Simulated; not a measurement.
Results of a calculation; reference values are marked as such.
Species: neutral tennessine. Configuration: [Rn] 5f14 6d10 7s2 7p5 (a chosen configuration; the ground configuration is not known).

Level of theory: Dirac Kohn-Sham, LDA (Slater exchange, Perdew-Wang correlation), spin-unpolarised, spherical densities, finite nucleus; open shells fill j = l - 1/2 first; Fermi nuclear charge, rms radius 6.13 fm (estimated from 0.836 A^(1/3) + 0.57 fm) (a radial shooting solver on a logarithmic mesh with Libxc functionals).

Energy parts (eV):
| part | energy |
|---|---|
| total | -1455822.22 |
| kinetic | 2196154.06 |
| electron-nucleus | -4141060.27 |
| Hartree | 509346.01 |
| exchange-correlation | -20262.02 |

Orbitals (lengths in bohr, moments of r in powers of bohr; r(max) is where P^2 peaks; r(90%) holds 90 % of the orbital's charge):
| orbital | occ. | eigenvalue (eV) | <r^4> | r(max) | <1/r> | r(90%) |
|---|---|---|---|---|---|---|
| 1s1/2 | 2 | -216044.8 | 4.676e-08 | 0.004641 | 209.3 | 0.0173 |
| 2s1/2 | 2 | -44908.34 | 5.399e-06 | 0.03166 | 57.15 | 0.0600 |
| 2p1/2 | 2 | -44012.23 | 2.689e-06 | 0.01978 | 58.81 | 0.0499 |
| 2p3/2 | 4 | -30002.17 | 9.596e-06 | 0.03281 | 30.31 | 0.0692 |
| 3s1/2 | 2 | -12168.14 | 0.0001976 | 0.09204 | 19.70 | 0.147 |
| 3p1/2 | 2 | -11678.23 | 0.0001554 | 0.08296 | 19.99 | 0.139 |
| 3p3/2 | 4 | -8264.090 | 0.0003870 | 0.1080 | 12.43 | 0.174 |
| 3d3/2 | 4 | -7443.878 | 0.0002302 | 0.08126 | 12.33 | 0.154 |
| 3d5/2 | 6 | -6896.251 | 0.0002868 | 0.08721 | 11.32 | 0.162 |
| 4s1/2 | 2 | -3562.281 | 0.003693 | 0.2043 | 8.306 | 0.304 |
| 4p1/2 | 2 | -3310.507 | 0.003481 | 0.1979 | 8.304 | 0.300 |
| 4p3/2 | 4 | -2322.901 | 0.007571 | 0.2434 | 5.741 | 0.364 |
| 4d3/2 | 4 | -1919.889 | 0.007040 | 0.2293 | 5.577 | 0.359 |
| 4d5/2 | 6 | -1768.940 | 0.008407 | 0.2406 | 5.215 | 0.375 |
| 4f5/2 | 6 | -1241.667 | 0.006622 | 0.1951 | 5.010 | 0.355 |
| 4f7/2 | 8 | -1196.591 | 0.007188 | 0.1999 | 4.876 | 0.362 |
| 5s1/2 | 2 | -974.0311 | 0.05155 | 0.4046 | 3.847 | 0.584 |
| 5p1/2 | 2 | -856.7790 | 0.05480 | 0.4059 | 3.769 | 0.594 |
| 5p3/2 | 4 | -563.3814 | 0.1169 | 0.4897 | 2.775 | 0.717 |
| 5d3/2 | 4 | -389.8285 | 0.1477 | 0.5022 | 2.579 | 0.763 |
| 5d5/2 | 6 | -349.8058 | 0.1772 | 0.5248 | 2.428 | 0.798 |
| 6s1/2 | 2 | -202.7881 | 0.7934 | 0.7866 | 1.751 | 1.15 |
| 6p1/2 | 2 | -157.2217 | 0.9904 | 0.8164 | 1.651 | 1.22 |
| 5f5/2 | 6 | -141.9313 | 0.3152 | 0.5517 | 2.093 | 0.924 |
| 5f7/2 | 8 | -132.7664 | 0.3462 | 0.5634 | 2.037 | 0.946 |
| 6p3/2 | 4 | -88.5791 | 2.425 | 1.002 | 1.231 | 1.53 |
| 6d3/2 | 4 | -33.7145 | 5.868 | 1.148 | 0.9998 | 1.91 |
| 6d5/2 | 6 | -27.4361 | 7.770 | 1.214 | 0.9296 | 2.05 |
| 7s1/2 | 2 | -23.7030 | 23.66 | 1.688 | 0.6961 | 2.71 |
| 7p1/2 | 2 | -12.3671 | 48.93 | 1.895 | 0.5878 | 3.25 |
| 7p3/2 | 3 | -4.7686 | 223.8 | 2.589 | 0.3974 | 4.76 |

The highest occupied level is 7p3/2 at -4.769 eV. Summed over all electrons, <r^2> = 97.42 bohr^2, which gives a Langevin (diamagnetic) susceptibility term of -77.2 x 10^-6 cm^3/mol. The density falls to 0.001 e/bohr^3 at r = 4.88 bohr. The electron density at the nucleus is 5.524e+07 e/bohr^3.

Cost: the calculation behind this took 5.9 s on one thread (processor not recorded).
